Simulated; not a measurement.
A set of 12 reactions (substitution), with CCSD(T)/CBS values in kJ/mol:

```json
{"reaction": "`CCSCF` + `OB(O)[TeH]` → `CC[Te]B(O)O` + `FCS`", "ΔE": "-12.1"}
{"reaction": "`BC(=O)C(C)F` + `CCO` → `CCOC(C)F` + `BC=O`", "ΔE": "13.4"}
{"reaction": "`C[SiH2]C(C)F` + `OC#C[SiH3]` → `COC#C[SiH3]` + `C[SiH2]CF`", "ΔE": "53.1"}
{"reaction": "`BN([SiH2]C)C(C)(C)C` + `[NH2][In]([Cl])[Cl]` → `CC(C)(C)[NH][In]([Cl])[Cl]` + `BN[SiH2]C`", "ΔE": "-15.6"}
{"reaction": "`C[SiH2]C(C)F` + H₂S → `CC(F)S` + `C[SiH3]`", "ΔE": "19.4"}
{"reaction": "`NC[CH2][SbH2]` + CH₃SH → `CSCCN` + `[SbH3]`", "ΔE": "14.2"}
{"reaction": "`FC[S][GaH2]` + `N=CO` → `O/C=N/CF` + `[SH][GaH2]`", "ΔE": "-13.8"}
{"reaction": "`O[CH2][InH][OH]` + `N[AsH2]` → `N[AsH]CO` + `[OH][InH2]`", "ΔE": "1.3"}
{"reaction": "`FCCO[SiH3]` + H₂S → `[SiH3]OCCS` + H–F", "ΔE": "-40.8"}
{"reaction": "`COCCN` + `CBO` → `CBOCN` + `COC`", "ΔE": "41.0"}
{"reaction": "`[SiH3]CCCl` + H–F → `FCCl` + `C[SiH3]`", "ΔE": "47.7"}
{"reaction": "`CCC(=N)F` + `OB(O)F` → `COB(O)F` + `CC(=N)F`", "ΔE": "61.6"}
```

Program: an electronic-structure code. Geometries: PBE0-D4/def2-TZVP. ΔE: electronic, gas phase. CCSD(T)/CBS is the MP2 limit (def2-TZVPP, def2-QZVPP) plus CCSD(T) − MP2 in def2-TZVPP, frozen cores. This one scheme is used for every species. DFT in def2-TZVPP. B3LYP here is the variant with VWN-RPA as its local correlation; programs differ in this. def2 core potentials past Kr. For As, Ga, In, Sb, Te outer-core shells are correlated without core-valence functions, which leaves a few kJ/mol of doubt a bond. Scalar relativity is left out up to krypton. Each species was taken in one conformer, which may not be the lowest. Close contacts that the SMILES don't draw, and that count in the energies: O···B 1.75 Å in `BC(=O)C(C)F`.

**Question.** Give the mean, mean absolute and largest difference (level minus CCSD(T)/CBS, kJ/mol) for: r2SCAN-D4, PBE0-D4, B3LYP-D4, ωB97M-V, B2PLYP, PBE0, B3LYP, HF/def2-TZVPP, SCS-MP2/def2-TZVPP, CCSD/def2-TZVPP, CCSD(T)/def2-TZVPP, MP2/def2-QZVPP, MP2/CBS(def2), CCSD/CBS(def2). (An estimate is asked.)

**Answer.** The calculation gave: 
| level | mean | mean absolute | largest |
| --- | --- | --- | --- |
| r2SCAN-D4 | -1.7 | 5.9 | -18.4 |
| PBE0-D4 | -0.7 | 5.1 | -10.3 |
| B3LYP-D4 | -3.0 | 6.5 | -16.7 |
| ωB97M-V | -0.8 | 5.4 | -14.0 |
| B2PLYP | -3.2 | 6.2 | -16.3 |
| PBE0 | -1.7 | 6.2 | -15.7 |
| B3LYP | -4.7 | 9.8 | -26.4 |
| HF/def2-TZVPP | -8.6 | 15.5 | 29.9 |
| SCS-MP2/def2-TZVPP | -2.0 | 2.6 | -5.1 |
| CCSD/def2-TZVPP | -1.7 | 3.8 | 9.7 |
| CCSD(T)/def2-TZVPP | -1.3 | 2.6 | 6.1 |
| MP2/def2-QZVPP | 1.0 | 3.4 | -9.7 |
| MP2/CBS(def2) | 1.6 | 4.4 | -12.3 |
| CCSD/CBS(def2) | -0.4 | 1.5 | 3.6 |

The largest T1 diagnostic in the set is 0.021, for `BC=O` (customary mark 0.02).

CCSD(T)/CBS is a level of theory with its own doubt, and the functionals carry their triple-zeta basis error, so these figures describe this set and don't rank the functionals.

Wall times of runs on species here (2 to 24 atoms): PBE0-D4/def2-TZVPP single point (44 runs), 0.15 to 12 s each on 2 to 5 threads, plus one NVIDIA H100 GPU for 3 of the runs; r2SCAN-D4/def2-TZVPP single point (44 runs), 0.45 to 11 s each on 2 to 5 threads, plus one NVIDIA H100 GPU for 3 of the runs; wB97M-V/def2-TZVPP single point (44 runs), 0.55 to 21 s each on 2 to 5 threads, plus one NVIDIA H100 GPU for 3 of the runs; CCSD(T)/def2-QZVPP single point (8 runs), 0.75 s to 9.2 min each on 2 to 4 threads, plus one NVIDIA H100 GPU for 2 of the runs; PBE0-D4/def2-TZVP relaxation (43 runs), 0.6 to 88 s each on 2 to 5 threads, plus one NVIDIA H100 GPU for 3 of the runs; PBE0-D4/def2-TZVP vibrational analysis (40 runs), 1.2 s to 5.6 min each on 2 to 4 threads. They ran on various AMD EPYC, Arm Neoverse and Intel Xeon processors (where recorded). Some hosts and some GPUs were shared, so the times are rough. The program was a development build.
